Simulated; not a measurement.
Someone proposes this structure and relaxes it. C2H8Ga2 (intended: SMILES [GaH2][CH2][CH2][GaH2]), positions of Ga1 and C2 exchanged.

```xyz
12

Ga     0.3812     0.2628     0.6496
C      2.0979     1.1309    -0.0128
C     -0.3361    -0.3555    -0.5207
Ga    -2.0058    -1.1966     0.1416
H      3.2684     0.2414    -0.4249
H      2.0621     2.6412    -0.2471
H     -0.2325     1.0294     1.1386
H      0.6597    -0.5263     1.3967
H      0.3361    -1.0706    -1.0347
H     -0.5825     0.4593    -1.2386
H     -2.9429    -1.6386    -1.1983
H     -2.7055    -0.9774     1.3506
```
Charge 0, spin multiplicity 1.

Task: What does the optimisation end at, by PBE0/def2-TZVP, restricted?

Result: After 44 energy evaluations the energy has fallen by 1782.1 kJ/mol and it rearranges. Against the start: No longer counted as bonds: Ga1–C3 (1.51 → 2.81 Å). Newly counted as bonds: Ga1–H12 (3.40 → 1.79 Å), C2–C3 (2.90 → 1.54 Å), C2–H5 (1.53 → 1.09 Å), C2–H6 (1.53 → 1.09 Å), Ga4–H8 (3.02 → 1.79 Å). The end point (C2v): minimum.

Final geometry:
```xyz
12

Ga     0.0329     0.5947     1.4344
C      1.0256     0.7352    -0.2884
C      0.3014    -0.2410    -1.2356
Ga    -1.1662    -1.0171    -0.1324
H      2.0762     0.4698    -0.1511
H      1.0038     1.7611    -0.6627
H     -0.0355     1.1192     2.9007
H     -0.1613    -1.1780     1.3354
H      0.9662    -1.0273    -1.5999
H     -0.1030     0.2652    -2.1149
H     -2.3652    -2.0131    -0.1440
H     -1.5747     0.5312     0.6584
```

The intended structure (SMILES [GaH2][CH2][CH2][GaH2]) lies 67.4 kJ/mol higher at this level. On the way the run lingered on a plateau 44.9 kJ/mol above its end. Bonds are judged by distance (1.2 times the sum of covalent radii, 1.32 for bridging hydrogen, 1.5 where pieces are held stiffly; atoms across a flat four-ring of two O, N, S or halogen bridges, and doubly bridged s-block atoms, are not joined).
